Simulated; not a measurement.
Two isomers of C6H12O3: A = `CCOCOC(=O)CC`, B = `CCOC(C)OC(C)=O`.

Program: an electronic-structure code. Geometries: PBE0-D4/def2-TZVP. ΔE: electronic, gas phase. CCSD(T)/CBS adds triple-zeta CCSD(T) − MP2 to the extrapolated MP2 energy (def2 sets, frozen cores). Functionals use def2-TZVPP. B3LYP here is the variant with VWN-RPA as its local correlation; programs differ in this. One conformer a species, not always the lowest.

Problem. Which isomer does CCSD(T)/CBS put lower? Give the gap. (An estimate is asked.)

Solution. Computed: B, by 24.7 kJ/mol.

Problem. Give E(B) − E(A) in kJ/mol with HF/def2-TZVPP, B3LYP, PBE-D4, LDA (SPW92), BLYP-D4, PBE0-D4, MP2/def2-TZVPP. (An estimate is asked.)

Solution. The program gave: HF/def2-TZVPP -22.8, B3LYP -23.1, PBE-D4 -23.5, LDA (SPW92) -29.3, BLYP-D4 -23.1, PBE0-D4 -24.1, MP2/def2-TZVPP -24.0. None reverses the order clearly.

Largest T1 diagnostic: 0.013.

Leaving LDA and LC-ωPBE aside and taking each functional with its dispersion term where it has one, the values, not all of them listed here, spread over 6.5 kJ/mol, from B97M-V to revPBE-D4. LDA lies −6.2 kJ/mol from PBE without D4.

Wall-clock times of runs on species here (21 atoms): LC-wPBE/def2-TZVPP single point (2 runs), 2.1 to 11 s each; PBE0-D4/def2-TZVP relaxation (2 runs), 9 to 67 s each. They ran on one NVIDIA H100 GPU, with 4 to 6 threads of AMD EPYC 7R13 (where recorded). Some hosts and some GPUs were shared, and the program was a development build.
